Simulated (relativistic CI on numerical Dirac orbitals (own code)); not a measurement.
# Level scheme of Pa⁵⁴⁺

These numbers are calculated, not measured: Dirac-Coulomb-Breit CI, KLI orbitals optimised for each configuration, model QED (radiative potential, 1s self-energy scaled to tabulated hydrogen-like ionisation energies), unscaled Slater integrals (own radial code, finite nucleus).

CI space (outside the closed core [Ar] 3d10): 4s2 4p6 4d, 4s2 4p6 4f, 4s2 4p5 4d2, 4s2 4p5 4d 4f, 4s 4p6 4d2, 4s 4p6 4d 4f, 4s2 4p6 5s, 4s2 4p6 5p, 4s2 4p6 5d, 4p6 4d2 4f, 4s2 4p5 4d 5s, 4s2 4p6 5f, 4s 4p6 4f 5s, 4s2 4p5 4d 5p, 4s2 4p6 5g, 4s2 4p5 4d 5d, 4s 4p6 4d 5s, 4p6 4d3, 4p5 4d4, 4p5 4d3 4f, 4p6 4d 4f2, 4p6 4f3, 4p5 4d2 4f2, 4p5 4d 4f3, 4p6 4f2 5s, 4s 4p6 4f2, 4s 4p5 4f3, 4s 4p6 4f 5p, 4s 4p5 4f2 5p, 4p6 4f2 5p. Double excitations out of closed p, d and f shells are left out; levels of such configurations are missing from the list, as are those of other unlisted configurations, and high levels can miss mixing partners. These lack a partner that the ground configuration has and come out too high: 4s2 4p5 4d 5s, 4s2 4p5 4d 5p, 4s2 4p5 4d 5d, 4s2 4p6 5d, 4s2 4p6 5f.

The lowest level is 4s2 4p6 4d 2D_3/2, with 100 % of that term; Hund's rules for 4s2 4p6 4d give 2D with J = 3/2, in agreement.

| No. | Configuration | Term | J | E (cm⁻¹) | % | Next component (%) | Lifetime (s) |
| --- | --- | --- | --- | --- | --- | --- | --- |
| 1 | 4s2 4p6 4d | 2D | 3/2 | 0 | 100 |  |  |
| 2 | 4s2 4p6 4d | 2D | 5/2 | 463170 | 100 |  | 9.42e-07 |
| 3 | 4p5 4d2(3F) | 4D° | 3/2 | 1743948 | 38 | 26 4F° | 1.89e-10 |
| 4 | 4p5 4d2(3F) | 4D° | 1/2 | 1760119 | 81 | 17 2P° | 4.07e-11 |
| 5 | 4p5 4d2(3F) | 4F° | 5/2 | 1784464 | 33 | 24 2D° | 6.72e-11 |
| 6 | 4p5 4d2(3F) | 2G° | 7/2 | 1797837 | 34 | 29 4G° | 4.65e-08 |
| 7 | 4p5 4d2(1S) | 2P° | 3/2 | 1891789 | 33 | 21 4P° | 2.83e-10 |
| 8 | 4p5 4d2(3F) | 4D° | 5/2 | 2173839 | 48 | 22 4P° | 1.68e-09 |
| 9 | 4p5 4d2(3F) | 4G° | 9/2 | 2206486 | 70 | 19 2G° | 7.98e-07 |
| 10 | 4p5 4d2(3F) | 4F° | 7/2 | 2215940 | 41 | 34 4D° | 6.25e-11 |
| 11 | 4p5 4d2(3F) | 4D° | 3/2 | 2239562 | 46 | 34 2D° | 3.37e-11 |
| 12 | 4p5 4d2(3P) | 4P° | 5/2 | 2244192 | 38 | 35 2F° | 7.25e-11 |
| 13 | 4p5 4d2(1G) | 2H° | 11/2 | 2256187 | 71 | 29 4G° | 6.32e-04 |
| 14 | 4p5 4d2(3F) | 2G° | 7/2 | 2263761 | 45 | 30 2F° | 3.04e-09 |
| 15 | 4p5 4d2(3P) | 2S° | 1/2 | 2288386 | 34 | 31 4P° | 2.30e-07 |
| 16 | 4p5 4d2(1G) | 2F° | 7/2 | 2316280 | 34 | 30 2G° | 2.82e-10 |
| 17 | 4p5 4d2(3P) | 4D° | 5/2 | 2320735 | 45 | 40 2D° | 6.95e-11 |
| 18 | 4p5 4d2(3P) | 4S° | 3/2 | 2336111 | 36 | 29 2D° | 1.85e-10 |
| 19 | 4p5 4d2(1G) | 2G° | 9/2 | 2345081 | 63 | 20 2H° | 1.34e-05 |
| 20 | 4p5 4d2(1G) | 2F° | 5/2 | 2390786 | 53 | 34 4s2 4p6 4f 2F° | 2.21e-12 |
| 21 | 4p5 4d2(3F) | 2D° | 3/2 | 2478375 | 43 | 27 4F° | 5.55e-13 |
| 22 | 4p5 4d2(3P) | 2P° | 1/2 | 2548444 | 73 | 20 4D° | 4.24e-13 |
| 23 | 4s2 4p6 4f | 2F° | 7/2 | 2650980 | 49 | 26 4s2 4p5 4d2 2F° | 3.21e-07 |
| 24 | 4p5 4d2(3F) | 4G° | 11/2 | 2667270 | 71 | 29 2H° | 5.47e-07 |
| 25 | 4p5 4d2(1D) | 2D° | 5/2 | 2699314 | 54 | 18 4P° | 5.24e-11 |
| 26 | 4p5 4d2(3F) | 4F° | 9/2 | 2721609 | 49 | 43 2G° | 4.54e-07 |
| 27 | 4s2 4p6 4f | 2F° | 5/2 | 2752372 | 62 | 28 4s2 4p5 4d2 2F° | 2.99e-13 |
| 28 | 4p5 4d2(1D) | 2P° | 1/2 | 2766565 | 58 | 27 2S° | 3.41e-11 |
| 29 | 4p5 4d2(1D) | 2F° | 7/2 | 2781448 | 41 | 32 4D° | 2.17e-11 |
| 30 | 4p5 4d2(1S) | 2P° | 3/2 | 2874559 | 57 | 23 2D° | 2.37e-09 |

Energies count from the lowest computed level; ° marks odd parity; lifetimes are radiative, by E1, M1, E2, M2, E3 decay to levels of this space only. Percentages are summed over parent terms; the parents shown are those of the largest component, closed shells are left out there.

The mean weight of the leading LS term, summed over parents, in these 30 levels is 53 %, and that of the leading jj configuration (from the same eigenvectors) 94 %, so jj coupling describes them better and the LS labels are nominal.

At this charge energies of transitions that change n are usually good to better than 1 %, and those within a shell (Δn = 0) to a few per cent.

LS names give the leading component of a level, which can be under half, so a name can repeat, a term be missing and a line seem to break the LS rules.

Timing: the run behind this needed 16 s of wall time on one thread of Arm Neoverse V1. The host was shared with other jobs, which can slow a run.
